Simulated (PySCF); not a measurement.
C11H10O, SMILES `c1ccccc2-c1cc(OC)c2` (C–O–C–C torsion 0°), neutral singlet in the gas phase. 

Cartesian coordinates (Å):
```xyz
22

C     -3.9825     0.2422     0.1477
O     -3.0779    -0.8301     0.1859
C     -1.7775    -0.5379     0.1782
C     -1.1742     0.7332     0.1358
C      0.2165     0.5420     0.1448
C      1.1717     1.5512     0.1120
C      2.5660     1.4484     0.1179
C      3.3588     0.3045     0.1584
C      2.9729    -1.0400     0.2037
C      1.6922    -1.5821     0.2200
C      0.4562    -0.9304     0.1956
C     -0.7931    -1.5487     0.2145
H     -3.8586     0.8419    -0.7705
H     -4.9912    -0.1894     0.1606
H     -3.8618     0.9033     1.0232
H     -1.6719     1.7002     0.1019
H      0.7705     2.5700     0.0764
H      3.1074     2.3986     0.0864
H      4.4390     0.4815     0.1543
H      3.7922    -1.7647     0.2300
H      1.6368    -2.6755     0.2573
H     -0.9915    -2.6183     0.2507
```
Charge 0, spin multiplicity 1.

All levels are single points at this geometry (PBE0-D4/def2-SVP); Pople sets use spherical d functions. Orbital energies aren't observables, and empty levels follow the basis.

B3LYP/3-21G in PySCF gives gap (eV) = 3.68.

Question: Estimate the gap (eV) from each of these levels: PBE-D3(BJ)/def2-TZVP in PySCF; PBE0-D4/def2-TZVP in PySCF; B3LYP/6-311+G** in PySCF; PBE/6-31G* in PySCF; HF/6-31G* in PySCF.

Answer: 
```
level                          gap (eV)
-----------------------------  --------
PBE-D3(BJ)/def2-TZVP in PySCF      2.38
PBE0-D4/def2-TZVP in PySCF         3.91
B3LYP/6-311+G** in PySCF           3.58
PBE/6-31G* in PySCF                2.41
HF/6-31G* in PySCF                 8.77
```
